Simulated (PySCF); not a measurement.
# Telling isomers of C5H3F2N apart by NMR

How the numbers were obtained: coordinates at the PBE0-D3(BJ)/def2-SVP level, σ from GIAO-PBE0/pcSseg-1, J couplings at B3LYP/pcJ-1 (spin–dipole term left out of most H,H and C,H couplings), in PySCF 2.14.0 with density-fitted response routines (relativity neglected, no solvent, a single conformation, fast rotation and ring inversion assumed for equivalent nuclei).

Scale: ¹H (31.27 ppm) and ¹³C (184.41 ppm) against TMS (reference shieldings calculated alike). Multiplet labels drop J under 1 Hz and among equivalent protons, and merge close values. Unscaled 3J(H,H) run several per cent high. One-bond C–F couplings are unscaled and too large by tens of Hz. Shifts are as computed. Against solution values, carbons near 30 ppm lie about +2 ppm off and those near 130 ppm about +5 ppm. Of 1211 compounds with measured shifts, 218 miss one by over three times the rms of a fit or turn the order of signals round; such compounds aren't used in these exercises.

(1) Tabulate the signals of `Fc1ccnc(F)c1`, `Fc1cncc(F)c1` and their relative energies.

(2) What is the quickest way to tell Fc1ccnc(F)c1 from Fc1cncc(F)c1?

Answers

(1) 
```json
{"SMILES": "Fc1ccnc(F)c1", "carbon types": "2×C 3×CH", "δC": "179.0, 172.1, 155.8, 113.8, 101.5", "δH": "8.36 (ddd, 1H), 6.84 (ddd, 1H), 6.54 (ddd, 1H)", "E rel. (kcal/mol)": "0.0"}
{"SMILES": "Fc1cncc(F)c1", "carbon types": "2×C 3×CH", "δC": "166.3, 139.0, 114.6", "δH": "8.54 (d, 2H), 7.09 (tt, 1H)", "E rel. (kcal/mol)": "8.9"}
```

Energies are electronic energies at PBE0/pcSseg-1 on these geometries, without zero-point or thermal terms, each for the one conformer computed, which needn't be the lowest.

(2) Count the carbon signals: 5 against 3. The first has an aromatic CH next to a ring nitrogen at 155.8 ppm, the second an aromatic CH next to a ring nitrogen at 139.0 ppm. Their most deshielded carbons lie at 179.0 and 166.3 ppm.

Wall-clock times with 11 atoms in the input: PBE0/pcSseg-1 NMR shielding (2 runs), 11 to 13 s each; B3LYP/pcJ-1 indirect spin-spin coupling (2 runs), 36 to 48 s each. They ran on one thread (processor not recorded). This isn't a like-for-like benchmark.
